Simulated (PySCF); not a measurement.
Al(H)3(NH3) (AlH₆N), SMILES N.[AlH3] (of its parts, which are bonded in the computed structure), neutral, multiplicity 1.

Geometry: PBE0-D3(BJ)/def2-TZVP.

All values below come from M06-2X/def2-TZVPD run with PySCF.

Symmetry labels are those of the subgroup Cs that the program uses (full group C3v).

Computed valence orbital energies around the gap with their symmetry:
| orbital | symmetry | energy (eV) |
|---|---|---|
| HOMO−7 | A" | -76.87 |
| HOMO−6 | A' | -28.63 |
| HOMO−5 | A' | -16.97 |
| HOMO−4 | A" | -16.97 |
| HOMO−3 | A' | -14.09 |
| HOMO−2 | A' | -10.74 |
| HOMO−1 | A' | -8.57 |
| HOMO | A" | -8.57 |
| LUMO | A' | -0.43 |
| LUMO+1 | A' | 0.89 |
| LUMO+2 | A' | 1.22 |
| LUMO+3 | A" | 1.22 |
